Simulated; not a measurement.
The chlorine ion Cl+, 16 electrons, occupied as [He] 2s2 2p4 3s2 3p4 4s2 (not the ground configuration).

All-electron calculation, non-relativistic Kohn-Sham, PW91, spin-polarised, spherical densities, point nucleus; open shells are filled with parallel spins first. Program: a radial shooting solver on a logarithmic mesh with Libxc functionals.

Energy parts (eV):
| part | energy |
|---|---|
| total | -12053.894 |
| kinetic | 12040.703 |
| electron-nucleus | -27934.575 |
| Hartree | 4531.455 |
| exchange-correlation | -691.477 |

Orbitals (lengths in bohr, moments of r in powers of bohr; r(max) is where P^2 peaks; r(90%) holds 90 % of the orbital's charge):
| orbital | occ. | eigenvalue (eV) | <r> | r(90%) | r(max) | <r^2> |
|---|---|---|---|---|---|---|
| 1s up | 1 | -2854.319 | 0.09138 | 0.163 | 0.05992 | 0.01122 |
| 1s down | 1 | -2848.812 | 0.09123 | 0.163 | 0.05987 | 0.01118 |
| 2s up | 1 | -330.7311 | 0.4268 | 0.662 | 0.3538 | 0.2152 |
| 2s down | 1 | -321.2508 | 0.4299 | 0.668 | 0.3555 | 0.2184 |
| 2p up | 3 | -277.2505 | 0.3810 | 0.625 | 0.2898 | 0.1788 |
| 2p down | 1 | -266.2512 | 0.3852 | 0.633 | 0.2922 | 0.1830 |
| 3s up | 1 | -52.3397 | 1.281 | 1.90 | 1.127 | 1.881 |
| 3s down | 1 | -48.8058 | 1.304 | 1.94 | 1.140 | 1.953 |
| 3p up | 3 | -38.1252 | 1.351 | 2.05 | 1.158 | 2.129 |
| 3p down | 1 | -34.7231 | 1.389 | 2.12 | 1.179 | 2.259 |
| 3d up | 0 | -16.7688 | 1.538 | 2.52 | 1.155 | 2.910 |
| 3d down | 0 | -14.0898 | 1.661 | 2.77 | 1.202 | 3.444 |
| 4s up | 1 | -10.2398 | 3.531 | 5.12 | 3.170 | 14.06 |
| 4s down | 1 | -9.8645 | 3.638 | 5.26 | 3.274 | 14.90 |
| 4p up | 0 | -7.2545 | 4.078 | 5.99 | 3.606 | 18.84 |
| 4p down | 0 | -6.9946 | 4.206 | 6.17 | 3.723 | 20.03 |

The highest occupied level is 4s down at -9.864 eV. The configuration is held as typed, so some empty levels lie below it. Summed over all electrons, <r^2> = 42.61 bohr^2, which gives a Langevin (diamagnetic) susceptibility term of -33.7 x 10^-6 cm^3/mol. Spin moment in Bohr magnetons: 4. The density falls to 0.001 e/bohr^3 at r = 4.87 bohr. The spin density at the nucleus is -0.077 e/bohr^3 (1s -3.670, 2s 2.717, 3s 0.671, 4s 0.205), a Fermi contact field of -4.02 T. The electron density at the nucleus is 3268 e/bohr^3.

Run time: the calculation behind this needed 0.1 s of wall time on one thread (processor not recorded).
